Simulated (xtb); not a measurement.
Intended: C₃H₉SeSi (SMILES C[Si](C)(C)[Se]), doublet, at a GFN2-xTB geometry, atoms displaced at random by about 0.06 Å a coordinate, GFN2-xTB in xtb 6.7.1.

xtb was given this input:
```
$ xtb mol.xyz --gfn 2 --chrg 0 --uhf 1 --opt --iterations 3 --json

# file mol.xyz
14

C     -0.74253126     1.34009519    -1.58442501
Si    -0.09947443    -0.31132635    -0.96051728
C      1.42453414    -0.99135581    -1.66273396
C     -1.64426689    -1.54989637    -0.67661231
Se     0.34695409     0.43019903     1.46497173
H     -1.06310529     1.23086981    -2.74482440
H     -1.57829186     1.80781337    -1.07603416
H     -0.12126637     2.08095630    -1.77603188
H      1.66855139    -1.87323011    -1.11817773
H      1.11160498    -1.28729475    -2.71880443
H      2.27462263    -0.11559751    -1.57494880
H     -1.77828017    -1.79659740    -1.61367243
H     -2.37998506    -1.11359121    -0.16687810
H     -1.27696372    -2.23902593    -0.22374256
```

The log (banner, timings and long lists left out):

```
          :  Broyden damping             0.4000000          :
          :  net charge                          0          :
          :  unpaired electrons                  1          :
          ...................................................

 iter      E             dE          RMSdq      gap      omega  full diag
   1    -15.8855122 -0.158855E+02  0.549E+00    5.39       0.0  T
   2    -16.0025532 -0.117041E+00  0.391E+00    2.75       1.0  T
   3    -16.0820015 -0.794483E-01  0.160E+00    3.85       1.0  T

   *** convergence criteria cannot be satisfied within 3 iterations ***

         #    Occupation            Energy/Eh            Energy/eV
      -------------------------------------------------------------
         1        2.0000           -0.7623746             -20.7453
       ...           ...                  ...                  ...
        10        2.0000           -0.4897033             -13.3255
        11        2.0000           -0.4751382             -12.9292
        12        2.0000           -0.4376789             -11.9098
        13        2.0000           -0.4207110             -11.4481
        14        2.0000           -0.3765363             -10.2461
ERROR STOP

Error termination. Backtrace:
        15        1.5460           -0.3554805              -9.6731
        16        1.4540           -0.3551303              -9.6636 (HOMO)
        17                         -0.2135303              -5.8105 (LUMO)
        18                         -0.1622630              -4.4154
        19                         -0.1433167              -3.8998
        20                         -0.1264041              -3.4396
        21                         -0.0677982              -1.8449
       ...                                ...                  ...
        39                          0.6768841              18.4190
      -------------------------------------------------------------
                  HL-Gap            0.1416000 Eh            3.8531 eV
             Fermi-level           -0.3198178 Eh           -8.7027 eV

########################################################################
[ERROR] Program stopped due to fatal error
-3- Single point calculation terminated
-2- xtb_calculator_singlepoint: Electronic structure method terminated
-1- scf: Self consistent charge iterator did not converge
########################################################################

abnormal termination of xtb
```

Question: Find the mistake and give the fix.

Answer: --iterations 3 is too few SCF cycles. The run doesn't converge: `-1- scf: Self consistent charge iterator did not converge`. Mend: leave the default.
```diff
-$ xtb mol.xyz --gfn 2 --chrg 0 --uhf 1 --opt --iterations 3 --json
+$ xtb mol.xyz --gfn 2 --chrg 0 --uhf 1 --opt --json
```
The mended run converges to -15.90412 Eh.
